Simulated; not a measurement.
Intended: H$_{9}$Si$_{4}$, doublet, geometry from GFN2-xTB, CCSD/STO-3G.

The input:
Input:
```yaml
crystal:
  periodic: [false, false, false]
  atoms:
    - {symbol: Si, position_ang: [2.95032355, 0.94205225, 0.30253823]}
    - {symbol: Si, position_ang: [0.73687788, 1.00163186, -0.24257169]}
    - {symbol: Si, position_ang: [-0.62772236, -0.82376747, 0.23287208]}
    - {symbol: Si, position_ang: [-2.87356308, -0.99439170, -0.30063536]}
    - {symbol: H, position_ang: [3.34320722, 0.87858470, 1.71566029]}
    - {symbol: H, position_ang: [3.21282385, 0.64834793, 0.10550485]}
    - {symbol: H, position_ang: [0.17885572, 2.20941009, 0.39729697]}
    - {symbol: H, position_ang: [0.66741994, 1.30123041, -1.68662863]}
    - {symbol: H, position_ang: [0.08146025, -1.98171158, -0.34930184]}
    - {symbol: H, position_ang: [-0.46877155, -1.04603631, 1.68446156]}
    - {symbol: H, position_ang: [-3.47616336, -2.26394983, 0.11935286]}
    - {symbol: H, position_ang: [-3.66160204, 0.06962649, 0.32898730]}
    - {symbol: H, position_ang: [-3.09255460, -0.88754126, -1.74643460]}
basis:
  gaussian:
    orbitals: STO-3G
magnetization: {spin_polarized: true, initial_magnetization: 1}
correlation: {method: ccsd}
```

The log (banner, timings and long lists left out):

```
Functional definition: HF
504 factors; integrals over basis functions are off by at most 4.6e-5 eV
mean field evaluation 1: about -31148.2819 eV, gradient 1.2e1 eV
mean field evaluation 2: about -31148.3264 eV, gradient 1.2e1 eV
mean field evaluation 4: about -31149.5523 eV, gradient 8.0e-1 eV
mean field evaluation 8: about -31149.5687 eV, gradient 8.9e-3 eV
mean field -31149.56872102 eV, -1144.7255365614 hartree, gradient 1.0e-5 eV, S^2 0.760630; 0 other end points of the search recorded, 0 dependent functions left out
20 core orbitals not correlated
reference -31149.56872102 eV, -1144.7255365614 hartree; 13, 12 occupied and 12, 13 virtual orbitals, 504 factors
second order -3.81380696 eV of doubles, -0.00000000 eV of singles
cycle   1  -4.90716692 eV  change    -1.1e0 eV  update   8.7e-2
cycle   2  -5.47852391 eV  change   -5.7e-1 eV  update   3.4e-2
cycle   3  -5.49929429 eV  change   -2.1e-2 eV  update   7.2e-3
cycle   4  -5.50474245 eV  change   -5.4e-3 eV  update   3.2e-3
cycle   5  -5.50584036 eV  change   -1.1e-3 eV  update   1.3e-3
cycle   6  -5.50545176 eV  change    3.9e-4 eV  update   4.6e-4
cycle   7  -5.50557167 eV  change   -1.2e-4 eV  update   1.3e-4
cycle   8  -5.50563326 eV  change   -6.2e-5 eV  update   4.0e-5
cycle   9  -5.50561478 eV  change    1.8e-5 eV  update   1.6e-5
Total energy: -31155.07433580 eV, -1144.9278641727 hartree
```

Why isn't this the intended calculation, and what should change?

Two atoms were placed far too close. The run ends without an error, but with the wrong result: -1144.92786 Eh against -1147.84497 Eh for the correct input (2.92 Eh). Mend: move them back to a bonding distance.
```diff
-    - {symbol: H, position_ang: [3.21282385, 0.64834793, 0.10550485]}
+    - {symbol: H, position_ang: [3.82532455, -0.03696216, -0.35423969]}
```
